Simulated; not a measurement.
AlMe2(AsH2) (C2H8AlAs). Total charge 0; triplet. Geometry PBE-D4/def2-SVP, that of the neutral singlet; atoms count from 1.

```xyz
12

Al    0.118   -0.098   -0.072
C    -1.726   -0.457   -0.669
H    -1.719   -1.049   -1.610
H    -2.303    0.471   -0.865
H    -2.291   -1.062    0.072
C     0.873    1.721   -0.123
H     0.280    2.408    0.519
H     0.816    2.135   -1.154
H     1.930    1.779    0.208
As    1.557   -1.994    0.556
H     2.059   -1.212    1.787
H     0.407   -2.642    1.353
```

At PBE0-D4/def2-TZVP a singlet of charge 0 lies 4.14 eV below the triplet at the same geometry.

Estimate the Mulliken populations from the PBE0/def2-TZVP orbitals of the program.


| atom | charge (e) | spin (α − β) |
| --- | --- | --- |
| Al1 | 0.10 | 1.04 |
| C2 | -0.58 | 0.05 |
| H3 | 0.14 | 0.00 |
| H4 | 0.15 | 0.01 |
| H5 | 0.14 | 0.00 |
| C6 | -0.57 | 0.06 |
| H7 | 0.15 | 0.00 |
| H8 | 0.15 | 0.01 |
| H9 | 0.13 | 0.00 |
| As10 | -0.02 | 0.81 |
| H11 | 0.11 | 0.00 |
| H12 | 0.10 | 0.01 |
Mulliken values and Mayer orders depend strongly on the basis.

Where does the spin sit?

Summed by element: Al 1.04, C 0.11, H 0.04, As 0.81, of 2 unpaired in all. Largest on single atoms: Al1 1.04, As10 0.81, C6 0.06.

And the Mayer bond orders between bonded heavy atoms (over 0.3)?

Al1–C2 0.94 (1.97 Å); Al1–C6 0.96 (1.97 Å); Al1–As10 0.76 (2.46 Å).
